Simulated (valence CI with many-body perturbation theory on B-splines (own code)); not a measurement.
E1 transitions of Hs⁹⁵⁺

Computed by valence CI with perturbative core correlation (CI+MBPT): three valence electrons over a frozen Dirac-Fock core [Ne], radial functions for each j: 11 s, 11 p, 9 d, 7 f, 5 g, 2 h, 1 i, with the one-electron correlation potential Σ1, the two-electron term Σ2, the three-electron term Σ3, Breit, model QED; selected CI, second order for the rest (own B-spline code, finite nucleus).

The last digits are not significant, and no measured levels were compared; by estimate large intervals hold to a few tenths of a per cent, small ones and those within an open d or f shell to about a per cent.

Lines 101 to 150 of 245 in falling wavelength, among levels below 53631 × 10³ cm⁻¹, chosen from the strongest by gf and those to the six lowest levels. Wavelengths and rates use the calculated energies. Electric multipoles are in the length gauge, E1 and E2 with the static RPA response of the core. Weak lines are less certain than strong ones. Lines between different terms over intervals too small for the method are left out, as are lines whose strength nearly cancels. The highest levels of a list are the least certain.

Levels are named by their leading jj configuration (3d3/2^4 stands for four electrons in 3d with j = 3/2), which in mixed levels can hold well under half, so a name can repeat and another be missing. Letters in brackets count levels of one name in rising energy.

| λ vac (nm) | Upper | Lower | A (s⁻¹) | S (a.u.) with core polarisation | S without |
| --- | --- | --- | --- | --- | --- |
| 0.4502 | (3p1/2 3p3/2 3d5/2) J=5/2 [a] | (3s 3p1/2 3d5/2) J=5/2 [b] | 1.97e+13 | 5.32e-03 | 5.37e-03 |
| 0.4500 | (3s 3p3/2 3d5/2) J=3/2 [a] | (3s^2 3d5/2) J=5/2 | 1.03e+13 | 1.86e-03 | 1.88e-03 |
| 0.4499 | (3p1/2 3d3/2^2) J=5/2 | (3p1/2^2 3d3/2) J=3/2 | 2.22e+13 | 5.99e-03 | 6.05e-03 |
| 0.4499 | (3p1/2 3p3/2 3d5/2) J=9/2 | (3s 3p1/2 3d5/2) J=7/2 | 2.32e+13 | 1.04e-02 | 1.05e-02 |
| 0.4495 | (3p1/2 3p3/2 3d3/2) J=5/2 [a] | (3s 3p1/2 3d3/2) J=5/2 | 1.11e+13 | 2.98e-03 | 3.01e-03 |
| 0.4489 | (3s 3p3/2 3d3/2) J=3/2 [a] | (3s 3p1/2 3p3/2) J=1/2 | 6.94e+12 | 1.24e-03 | 1.25e-03 |
| 0.4477 | (3p1/2 3p3/2^2) J=3/2 | (3s 3p1/2 3p3/2) J=3/2 [b] | 8.09e+12 | 1.43e-03 | 1.45e-03 |
| 0.4475 | (3s 3p3/2 3d3/2) J=3/2 [b] | (3s^2 3d3/2) J=3/2 | 3.29e+13 | 5.82e-03 | 5.87e-03 |
| 0.4474 | (3p1/2 3p3/2 3d5/2) J=5/2 [a] | (3s 3p1/2 3d5/2) J=7/2 | 5.37e+12 | 1.42e-03 | 1.44e-03 |
| 0.4472 | (3s 3p3/2 3d3/2) J=5/2 [a] | (3s 3p1/2 3p3/2) J=5/2 | 2.08e+12 | 5.51e-04 | 5.55e-04 |
| 0.4470 | (3p1/2 3p3/2 3d5/2) J=5/2 [b] | (3s 3p1/2 3d5/2) J=3/2 | 1.82e+13 | 4.81e-03 | 4.86e-03 |
| 0.4468 | (3p1/2 3p3/2 3d3/2) J=3/2 [a] | (3s 3p1/2 3d3/2) J=5/2 | 2.29e+13 | 4.03e-03 | 4.07e-03 |
| 0.4464 | (3p1/2 3p3/2 3d5/2) J=7/2 | (3s 3p1/2 3d5/2) J=5/2 [a] | 5.16e+13 | 1.81e-02 | 1.83e-02 |
| 0.4464 | (3p1/2 3p3/2 3d5/2) J=5/2 [b] | (3s 3p1/2 3d5/2) J=5/2 [b] | 1.06e+13 | 2.80e-03 | 2.83e-03 |
| 0.4463 | (3s 3p1/2 3p3/2) J=3/2 [b] | (3s^2 3p1/2) J=1/2 | 1.27e+13 | 2.24e-03 | 2.26e-03 |
| 0.4460 | (3s 3p3/2 3d5/2) J=7/2 [b] | (3s^2 3d5/2) J=5/2 | 1.17e+14 | 4.11e-02 | 4.16e-02 |
| 0.4458 | (3p1/2 3p3/2 3d3/2) J=1/2 [b] | (3s 3p1/2 3d3/2) J=1/2 | 1.51e+13 | 1.32e-03 | 1.33e-03 |
| 0.4453 | (3p1/2^2 3p3/2) J=3/2 | (3s 3p1/2^2) J=1/2 | 6.68e+12 | 1.16e-03 | 1.17e-03 |
| 0.4452 | (3s 3p3/2 3d3/2) J=1/2 [a] | (3s 3p1/2 3p3/2) J=3/2 [b] | 3.64e+11 | 3.17e-05 | 3.19e-05 |
| 0.4451 | (3p1/2 3p3/2 3d5/2) J=1/2 | (3s 3p1/2 3d5/2) J=3/2 | 1.15e+13 | 9.99e-04 | 1.01e-03 |
| 0.4448 | (3s 3p3/2 3d3/2) J=5/2 [c] | (3s^2 3d3/2) J=3/2 | 2.14e+14 | 5.58e-02 | 5.64e-02 |
| 0.4446 | (3p1/2 3p3/2 3d3/2) J=7/2 | (3s 3p1/2 3d3/2) J=5/2 | 8.75e+13 | 3.04e-02 | 3.07e-02 |
| 0.4445 | (3s 3p3/2 3d3/2) J=3/2 [a] | (3s 3p1/2 3p3/2) J=3/2 [b] | 1.11e+13 | 1.93e-03 | 1.95e-03 |
| 0.4441 | (3p1/2 3p3/2^2) J=3/2 | (3s 3p1/2 3p3/2) J=5/2 | 2.27e+13 | 3.93e-03 | 3.97e-03 |
| 0.4441 | (3p1/2 3p3/2 3d3/2) J=5/2 [a] | (3s 3p1/2 3d3/2) J=3/2 [a] | 3.10e+13 | 8.03e-03 | 8.11e-03 |
| 0.4436 | (3p1/2 3p3/2 3d5/2) J=5/2 [b] | (3s 3p1/2 3d5/2) J=7/2 | 1.97e+13 | 5.09e-03 | 5.15e-03 |
| 0.4436 | (3p1/2 3p3/2 3d5/2) J=3/2 [a] | (3s 3p1/2 3d5/2) J=5/2 [a] | 1.41e+13 | 2.42e-03 | 2.45e-03 |
| 0.4434 | (3p1/2 3p3/2 3d5/2) J=3/2 [b] | (3s 3p1/2 3d5/2) J=3/2 | 4.88e+12 | 8.40e-04 | 8.50e-04 |
| 0.4428 | (3p1/2 3p3/2 3d5/2) J=3/2 [b] | (3s 3p1/2 3d5/2) J=5/2 [b] | 3.88e+13 | 6.64e-03 | 6.71e-03 |
| 0.4427 | (3p1/2 3p3/2^2) J=1/2 | (3s 3p1/2 3p3/2) J=3/2 [b] | 9.62e+13 | 8.24e-03 | 8.33e-03 |
| 0.4423 | (3s 3p3/2 3d3/2) J=1/2 [b] | (3s^2 3d3/2) J=3/2 | 1.58e+14 | 1.35e-02 | 1.37e-02 |
| 0.4422 | (3s 3p3/2 3d3/2) J=5/2 [a] | (3s 3p1/2 3p3/2) J=3/2 [a] | 1.42e+13 | 3.63e-03 | 3.67e-03 |
| 0.4420 | (3s 3d3/2^2) J=5/2 | (3s 3p1/2 3d3/2) J=3/2 [b] | 1.81e+14 | 4.64e-02 | 4.69e-02 |
| 0.4420 | (3s 3p3/2^2) J=1/2 | (3s^2 3p3/2) J=3/2 | 9.36e+13 | 7.97e-03 | 8.06e-03 |
| 0.4420 | (3s 3p1/2 3p3/2) J=1/2 | (3s^2 3p1/2) J=1/2 | 1.28e+14 | 1.09e-02 | 1.10e-02 |
| 0.4419 | (3s 3d3/2 3d5/2) J=5/2 [a] | (3s 3p1/2 3d5/2) J=7/2 | 6.82e+12 | 1.74e-03 | 1.76e-03 |
| 0.4418 | (3s 3p3/2 3d3/2) J=5/2 [b] | (3s 3p1/2 3p3/2) J=3/2 [b] | 3.17e+13 | 8.11e-03 | 8.19e-03 |
| 0.4415 | (3s 3d3/2 3d5/2) J=7/2 [a] | (3s 3p1/2 3d5/2) J=5/2 [a] | 3.81e+13 | 1.29e-02 | 1.31e-02 |
| 0.4415 | (3p1/2 3p3/2 3d3/2) J=3/2 [b] | (3s 3p1/2 3d3/2) J=1/2 | 1.01e+14 | 1.72e-02 | 1.74e-02 |
| 0.4415 | (3p1/2 3p3/2 3d3/2) J=3/2 [a] | (3s 3p1/2 3d3/2) J=3/2 [a] | 4.52e+13 | 7.68e-03 | 7.75e-03 |
| 0.4412 | (3s 3p3/2 3d5/2) J=3/2 [b] | (3s^2 3d5/2) J=5/2 | 1.17e+14 | 1.99e-02 | 2.01e-02 |
| 0.4410 | (3s 3p3/2 3d3/2) J=3/2 [a] | (3s 3p1/2 3p3/2) J=5/2 | 9.99e+11 | 1.69e-04 | 1.71e-04 |
| 0.4410 | (3s 3d3/2^2) J=3/2 | (3p1/2^2 3p3/2) J=3/2 | 3.76e+13 | 6.37e-03 | 6.44e-03 |
| 0.4408 | (3s 3p3/2 3d5/2) J=5/2 [b] | (3s^2 3d5/2) J=5/2 | 1.10e+14 | 2.78e-02 | 2.81e-02 |
| 0.4405 | (3p1/2 3p3/2 3d3/2) J=1/2 [a] | (3s 3p1/2 3d3/2) J=3/2 [a] | 8.76e+13 | 7.39e-03 | 7.47e-03 |
| 0.4402 | (3s 3p3/2^2) J=3/2 | (3s^2 3p3/2) J=3/2 | 1.90e+14 | 3.19e-02 | 3.23e-02 |
| 0.4400 | (3s 3p3/2 3d3/2) J=7/2 | (3s 3p1/2 3p3/2) J=5/2 | 7.06e+13 | 2.38e-02 | 2.40e-02 |
| 0.4399 | (3p1/2 3p3/2 3d3/2) J=5/2 [b] | (3p1/2^2 3p3/2) J=3/2 | 3.13e+13 | 7.89e-03 | 7.99e-03 |
| 0.4398 | (3s 3d3/2 3d5/2) J=7/2 [b] | (3s 3p1/2 3d5/2) J=7/2 | 6.32e+13 | 2.12e-02 | 2.14e-02 |
| 0.4394 | (3p1/2 3p3/2 3d5/2) J=5/2 [b] | (3s 3p1/2 3d5/2) J=5/2 [a] | 1.78e+13 | 4.47e-03 | 4.52e-03 |

Cost: the run behind this took 98 s of wall time on one thread of Arm Neoverse V2. The host was shared with other jobs.
